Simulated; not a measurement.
Input (wB97X-V/def2-TZVPD):

Input:
```yaml
crystal:
  periodic: [false, false, false]
  atoms:
    - {symbol: C, position_ang: [1.04026750, -0.37593961, -0.01423724]}
    - {symbol: N, position_ang: [-0.11684659, 0.48974460, 0.19151581]}
    - {symbol: C, position_ang: [-1.24598269, -0.02303043, -0.18381086]}
    - {symbol: H, position_ang: [1.77800493, 0.11733555, -0.66719488]}
    - {symbol: H, position_ang: [1.55320242, -0.56566915, 0.94223077]}
    - {symbol: H, position_ang: [0.76036857, -1.34627438, -0.46512181]}
    - {symbol: H, position_ang: [-2.03935871, 0.76021600, 0.03776388]}
basis:
  gaussian:
    orbitals: def2-TZVPD
hamiltonian:
  xc: {name: wB97X-V}
total_charge: -1
output: {forces: true}
```

Output:

```
Functional definition: wB97X-V
integrals: 0.06 GiB planned
731 factors; their error is unknown
integrals: 0.09 GiB planned
277 factors; integrals over basis functions are off by at most 1.1e-5 eV
mean field: 0.65 GiB planned
mean field evaluation 1: about -3626.2423 eV, gradient 1.7e1 eV
mean field evaluation 2: about -3626.8907 eV, gradient 1.1e1 eV
mean field evaluation 4: about -3627.2064 eV, gradient 1.4e0 eV
mean field evaluation 8: about -3627.2230 eV, gradient 7.5e-2 eV
mean field evaluation 16: about -3627.2062 eV, gradient 2.0e-4 eV
mean field -3627.20618581 eV, -133.2973687198 hartree, gradient 4.6e-5 eV, S^2 0.000000; 0 other end points of the search recorded, 0 dependent functions left out
the calculation of the forces begins
reference -3627.20618353 eV, -133.2973686360 hartree; 12, 12 occupied and 135, 135 virtual orbitals, 731 factors
Total energy: -3627.20618353 eV, -133.2973686360 hartree
Atom 0 at     1.040267    -0.375940    -0.014237 Å, force     0.056316    -0.023368    -0.002051 eV/Å
Atom 1 at    -0.116847     0.489745     0.191516 Å, force    -0.069549    -0.139300    -0.068830 eV/Å
Atom 2 at    -1.245983    -0.023030    -0.183811 Å, force    -0.085460     0.247659     0.093164 eV/Å
Atom 3 at     1.778005     0.117336    -0.667195 Å, force    -0.006223     0.020027    -0.015092 eV/Å
Atom 4 at     1.553202    -0.565669     0.942231 Å, force    -0.011514     0.003951     0.022790 eV/Å
Atom 5 at     0.760369    -1.346274    -0.465122 Å, force    -0.033272     0.058491     0.020175 eV/Å
Atom 6 at    -2.039359     0.760216     0.037764 Å, force     0.149702    -0.167460    -0.050156 eV/Å
Dipole moment:     0.736399     0.057873     0.127419 e Å
```
